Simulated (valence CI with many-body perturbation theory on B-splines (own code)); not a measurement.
# Fr⁸⁰⁺: calculated level list

Calculated by relativistic CI+MBPT: five valence electrons over a frozen Dirac-Fock core [He], a basis of 11 s, 11 p, 10 d, 8 f, 5 g, 2 h functions for each j, with the one-electron correlation potential Σ1 (screened to all orders), the two-electron term Σ2, the three-electron term Σ3, Breit, model QED; selected single and double excitations, second order for the rest, scaled by the run's own slope (own B-spline code, finite nucleus).

The last digits are not significant, and no measured levels were compared; by estimate large intervals hold to a few tenths of a per cent, small ones and those within an open d or f shell to about a per cent. Among the levels kept, up to 7900 cm⁻¹ of a level comes from second order outside the variational space, and about a tenth of that is noise between levels of different J, which matters for small intervals.

Levels 91 to 135 of 210, with energies above the lowest level, (2s^2 2p1/2^2 2p3/2) J=3/2. "Leading %" is the weight of the configuration and term that name the level; weights of strongly mixed levels are sums over their largest components and can fall short. In the jj column 3d3/2^4 stands for four electrons in 3d with j = 3/2. Lifetimes count E1, E2, E3, M1 and M2 decay at the calculated energies, and are blank where another channel may lead or the interval is too uncertain; long ones can be off by a factor of two.

| No. | Configuration | Term | J | E (Ry) | Leading % | Leading jj | Lifetime |
| --- | --- | --- | --- | --- | --- | --- | --- |
| 91 | 2s²2p²3p | ⁴P° | 3/2 | 1352.3 | 28 | 2s^2 2p3/2^2 3p1/2 (98 %) | 90.0 fs |
| 92 | 2s²2p²3p | ²D° | 5/2 | 1352.4 | 38 | 2s^2 2p3/2^2 3p1/2 (98 %) | 93.9 fs |
| 93 | 2s²2p²3p | ²P° | 1/2 | 1358.2 | 74 | 2s^2 2p3/2^2 3p1/2 (98 %) | 97.0 fs |
| 94 | 2s2p³3s | ⁶S° | 5/2 | 1363.7 | 50 | 2s 2p1/2 2p3/2^2 3s (99 %) | 5.96 fs |
| 95 | 2s2p³3s | ⁴S° | 3/2 | 1366.5 | 49 | 2s 2p1/2 2p3/2^2 3s (99 %) | 1.54 fs |
| 96 | 2s2p³3s | ⁴D° | 7/2 | 1367.0 | 100 | 2s 2p1/2 2p3/2^2 3s (100 %) | 4.65 fs |
| 97 | 2s2p³3s | ²D° | 5/2 | 1369.7 | 76 | 2s 2p1/2 2p3/2^2 3s (100 %) | 1.64 fs |
| 98 | 2s2p³3p | ⁶P | 3/2 | 1374.0 | 41 | 2s 2p1/2 2p3/2^2 3p1/2 (100 %) | 2.45 fs |
| 99 | 2s2p³3s | ⁴P° | 1/2 | 1374.2 | 85 | 2s 2p1/2 2p3/2^2 3s (100 %) | 2.61 fs |
| 100 | 2s2p³3p | ⁴F | 5/2 | 1374.9 | 29 | 2s 2p1/2 2p3/2^2 3p1/2 (100 %) | 1.33 fs |
| 101 | 2s2p³3s | ²S° | 1/2 | 1376.5 | 55 | 2s 2p1/2 2p3/2^2 3s (100 %) | 1.29 fs |
| 102 | 2s2p³3s | ⁴P° | 3/2 | 1376.7 | 33 | 2s 2p1/2 2p3/2^2 3s (100 %) | 2.07 fs |
| 103 | 2s2p³3s | ²D° | 3/2 | 1376.8 | 51 | 2s 2p1/2 2p3/2^2 3s (100 %) | 1.65 fs |
| 104 | 2s2p³3s | ²D° | 3/2 | 1377.2 | 39 | 2s 2p1/2 2p3/2^2 3s (100 %) | 3.18 fs |
| 105 | 2s2p³3p | ²F | 7/2 | 1377.4 | 44 | 2s 2p1/2 2p3/2^2 3p1/2 (100 %) | 983 as |
| 106 | 2s2p³3s | ²D° | 5/2 | 1377.6 | 85 | 2s 2p1/2 2p3/2^2 3s (100 %) | 3.65 fs |
| 107 | 2s2p³3s | ²P° | 1/2 | 1379.7 | 95 | 2s 2p1/2 2p3/2^2 3s (100 %) | 2.87 fs |
| 108 | 2s2p³3p | ⁴P | 5/2 | 1381.4 | 51 | 2s 2p1/2 2p3/2^2 3p1/2 (100 %) | 1.53 fs |
| 109 | 2s2p³3p | ⁴D | 1/2 | 1384.3 | 71 | 2s 2p1/2 2p3/2^2 3p1/2 (100 %) | 2.19 fs |
| 110 | 2s2p³3p | ⁴P | 1/2 | 1385.8 | 52 | 2s 2p1/2 2p3/2^2 3p1/2 (100 %) | 899 as |
| 111 | 2s2p³3p | ²P | 3/2 | 1386.0 | 29 | 2s 2p1/2 2p3/2^2 3p1/2 (100 %) | 1.01 fs |
| 112 | 2s2p³3p | ²F | 5/2 | 1386.4 | 62 | 2s 2p1/2 2p3/2^2 3p1/2 (100 %) | 1.48 fs |
| 113 | 2s2p³3p | ⁴D | 3/2 | 1386.8 | 36 | 2s 2p1/2 2p3/2^2 3p1/2 (100 %) | 948 as |
| 114 | 2s2p³3p | ²P | 3/2 | 1391.1 | 40 | 2s 2p1/2 2p3/2^2 3p1/2 (100 %) | 1.28 fs |
| 115 | 2s2p³3p | ⁴P | 1/2 | 1391.2 | 42 | 2s 2p1/2 2p3/2^2 3p1/2 (100 %) | 1.70 fs |
| 116 | 2p⁴3s | ⁴P | 5/2 | 1408.8 | 67 | 2p1/2^2 2p3/2^2 3s (99 %) | 5.23 fs |
| 117 | 2p⁴3s | ²P | 3/2 | 1409.8 | 55 | 2p1/2^2 2p3/2^2 3s (98 %) | 1.56 fs |
| 118 | 2p⁴3s | ²S | 1/2 | 1415.2 | 65 | 2p1/2^2 2p3/2^2 3s (99 %) | 2.65 fs |
| 119 | 2s²2p²3p | ⁴D° | 7/2 | 1415.6 | 65 | 2s^2 2p3/2^2 3p3/2 (99 %) | 47.3 fs |
| 120 | 2s²2p²3p | ²D° | 5/2 | 1415.7 | 52 | 2s^2 2p3/2^2 3p3/2 (99 %) | 44.7 fs |
| 121 | 2s²2p²3p | ²P° | 1/2 | 1415.8 | 52 | 2s^2 2p3/2^2 3p3/2 (99 %) | 42.0 fs |
| 122 | 2p⁴3p | ⁴P° | 3/2 | 1418.6 | 30 | 2p1/2^2 2p3/2^2 3p1/2 (99 %) | 578 as |
| 123 | 2p⁴3p | ²D° | 5/2 | 1418.6 | 36 | 2p1/2^2 2p3/2^2 3p1/2 (99 %) | 582 as |
| 124 | 2s²2p²3p | ²P° | 3/2 | 1420.4 | 61 | 2s^2 2p3/2^2 3p3/2 (99 %) | 37.2 fs |
| 125 | 2s²2p²3p | ²P° | 3/2 | 1422.9 | 61 | 2s^2 2p3/2^2 3p3/2 (99 %) | 44.9 fs |
| 126 | 2p⁴3p | ²P° | 1/2 | 1424.6 | 73 | 2p1/2^2 2p3/2^2 3p1/2 (99 %) | 579 as |
| 127 | 2s²2p²3d | ²D | 3/2 | 1426.4 | 29 | 2s^2 2p3/2^2 3d3/2 (99 %) | 331 as |
| 128 | 2s²2p²3d | ²F | 7/2 | 1426.4 | 38 | 2s^2 2p3/2^2 3d3/2 (99 %) | 344 as |
| 129 | 2s²2p²3d | ⁴D | 5/2 | 1426.5 | 28 | 2s^2 2p3/2^2 3d3/2 (98 %) | 317 as |
| 130 | 2s²2p²3d | ⁴P | 1/2 | 1426.9 | 51 | 2s^2 2p3/2^2 3d3/2 (99 %) | 264 as |
| 131 | 2s²2p²3d | ²D | 3/2 | 1432.5 | 70 | 2s^2 2p3/2^2 3d3/2 (98 %) | 335 as |
| 132 | 2s2p³3p | ⁶P | 7/2 | 1438.8 | 49 | 2s 2p1/2 2p3/2^2 3p3/2 (95 %) | 12.6 fs |
| 133 | 2s2p³3p | ⁴P | 5/2 | 1439.3 | 34 | 2s 2p1/2 2p3/2^2 3p3/2 (99 %) | 2.39 fs |
| 134 | 2s2p³3p | ⁴P | 1/2 | 1440.0 | 63 | 2s 2p1/2 2p3/2^2 3p3/2 (99 %) | 1.38 fs |
| 135 | 2s²2p²3d | ⁴F | 9/2 | 1440.1 | 55 | 2s^2 2p3/2^2 3d5/2 (84 %) | 214 fs |

Where two levels of one J and parity lie close, their mixing, g and order are uncertain.

Timing: the run behind this took 2.3 min of wall time on one thread of Arm Neoverse V1. The host was shared with other jobs, which can slow a run.
